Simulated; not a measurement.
Consider the cleavage of the Si–Si bond: `CB(O)[SiH2][SiH3]` + `OCS[SiH3]` → `[SiH3]OCS[SiH3]` + `CB(O)[SiH3]`.

Computed with an electronic-structure code on PBE0-D4/def2-TZVP structures; ΔE is electronic, products minus reactants. CCSD(T)/CBS adds triple-zeta CCSD(T) − MP2 to the extrapolated MP2 energy (def2 sets, frozen cores). DFT in def2-TZVPP. Each species was taken in one conformer, which may not be the lowest.

```tsv
level	ΔE (eV)
r2SCAN-D4	-0.66
ωB97X-V	-0.76
B2PLYP	-0.82
r2SCAN	-0.66
SCS-MP2/def2-TZVPP	-0.90
CCSD/def2-TZVPP	-0.81
MP2/def2-QZVPP	-0.85
MP2/CBS(def2)	-0.84
```

Question: What does CCSD(T)/CBS give? (Best estimate.)

Answer: the program gave: -0.76 eV. The listed levels differ from it by 0.10, 0.00, -0.06, 0.10, -0.14, -0.05, -0.09, -0.08 eV.

Largest T1 diagnostic among the species: 0.014.

From PBE to PBE0 (25 % exact exchange), in def2-TZVPP and without D4, ΔE moves by −0.08 eV. In def2-TZVPP, CCSD(T) changes the Hartree–Fock value by +0.25 eV (the triples alone add +0.04 eV) and MP2 changes it by +0.18 eV.

CCSD(T)/CBS has its own doubt, a few kJ/mol and more with outer-core shells, so smaller differences from it don't rank the levels.

Wall times of runs on species here (10 to 14 atoms): PBE0-D4/def2-TZVPP single point (4 runs), 2.7 to 4.3 s each; CCSD(T)/def2-TZVPP single point (4 runs), 2.1 to 7.2 min each. They ran on 2 to 4 threads of various Arm Neoverse and Intel Xeon processors (where recorded). Some hosts were shared, so the times are rough. The program was a development build.
